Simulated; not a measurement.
Task: All-electron calculation, scalar-relativistic Kohn-Sham, LB94 model potential, spin-unpolarised, spherical densities, finite nucleus; Fermi nuclear charge, rms radius of each element as measured or else 0.836 A^(1/3) + 0.57 fm. Program: a radial shooting solver on a logarithmic mesh with Libxc functionals. Response by self-consistent Sternheimer equations with the Hartree and adiabatic LDA kernel, the relativistic mass of each level held fixed and spin-orbit coupling left out. For heavy and open-shell atoms this level of theory can miss by tens of per cent. Rank Sg3+, Pr, Se+, Ni, Fr (NIST ground configurations) by static dipole polarisability, largest first.

Result: Fr 159.1, Pr 156.4, Ni 34.67, Se+ 13.74, Sg3+ 9.537 bohr^3.

Run times: 5 timed runs behind this took 0.37 to 1 s of wall time each (median 0.75 s), on one thread (processor not recorded).
